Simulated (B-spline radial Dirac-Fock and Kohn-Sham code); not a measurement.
**Elastic scattering of 100 keV electrons by the free roentgenium atom**

Model: relativistic (Dirac) partial waves in the static field of the Dirac-Fock atom with Furness-McCarthy exchange, without polarisation or absorption potentials. Program: a B-spline atomic structure program.

```
θ (°)  dσ/dΩ (Å²/sr)  Sherman function
    0            200             0.000
   10          0.116             0.000
   20         0.0121            -0.008
   30        0.00286             0.006
   40       0.000986             0.074
   50       0.000447             0.168
   60       0.000258             0.194
   70       0.000179             0.096
   80       0.000141            -0.092
   90       0.000120            -0.307
  100       0.000106            -0.497
  110       9.74e-05            -0.630
  120       9.16e-05            -0.693
  130       8.78e-05            -0.687
  140       8.55e-05            -0.618
  150       8.41e-05            -0.502
  160       8.33e-05            -0.352
  170       8.30e-05            -0.181
  180       8.29e-05             0.000
```

The total elastic cross section is 0.314 Å², the first transport cross section 0.00258 Å² and the second, weighted with (3/2) sin²θ, 0.00508 Å². The mean deflection is ⟨1 − cos θ⟩ = 0.00821, and 0.19 % of the collisions scatter beyond 90°.

Values without a named source are computed, but for edge energies of neutral atoms, which are taken from tables.
